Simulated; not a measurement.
Ga V, 27 electrons, occupied as [Ne] 3p6 3d9 4d2 (not the ground configuration).

All-electron calculation, Dirac Kohn-Sham, LDA (Slater exchange, Perdew-Zunger correlation), spin-unpolarised, spherical densities, finite nucleus; open shells fill j = l - 1/2 first; Fermi nuclear charge, rms radius 3.9973 fm. Program: a radial shooting solver on a logarithmic mesh with Libxc functionals.

Energy parts (hartree):
| part | energy |
|---|---|
| total | -1922.58013 |
| kinetic | 1959.71635 |
| electron-nucleus | -4559.09768 |
| Hartree | 745.95429 |
| exchange-correlation | -69.15308 |

Orbitals (lengths in bohr, moments of r in powers of bohr; <r^-3> diverges for s and p1/2; r(max) is where P^2 peaks; r(90%) holds 90 % of the orbital's charge):
| orbital | occ. | eigenvalue (hartree) | <r^2> | <r^-3> | r(90%) | r(max) |
|---|---|---|---|---|---|---|
| 1s1/2 | 2 | -378.9196 | 0.003186 | - | 0.0869 | 0.03183 |
| 2s1/2 | 2 | -49.82610 | 0.05602 | - | 0.337 | 0.1827 |
| 2p1/2 | 2 | -44.58696 | 0.04353 | - | 0.308 | 0.1443 |
| 2p3/2 | 4 | -43.56948 | 0.04504 | 861.8 | 0.313 | 0.1472 |
| 3p1/2 | 2 | -6.94943 | 0.4881 | - | 0.985 | 0.5531 |
| 3p3/2 | 4 | -6.80495 | 0.5018 | 123.4 | 0.999 | 0.5609 |
| 3d3/2 | 4 | -3.86131 | 0.5703 | 14.80 | 1.12 | 0.5065 |
| 3d5/2 | 5 | -3.83987 | 0.5755 | 14.44 | 1.12 | 0.5088 |
| 4d3/2 | 2 | -1.19129 | 6.167 | 1.749 | 3.43 | 2.089 |
| 4d5/2 | 0 | -1.18876 | 6.194 | 1.715 | 3.44 | 2.094 |

The highest occupied level is 4d3/2 at -32.417 eV. The density falls to 0.001 e/bohr^3 at r = 3.82 bohr. Summed over all electrons, <r^2> = 20.86 bohr^2, which gives a Langevin (diamagnetic) susceptibility term of -16.5 x 10^-6 cm^3/mol.

Cost: the calculation behind this took 0.08 s on one thread (processor not recorded).
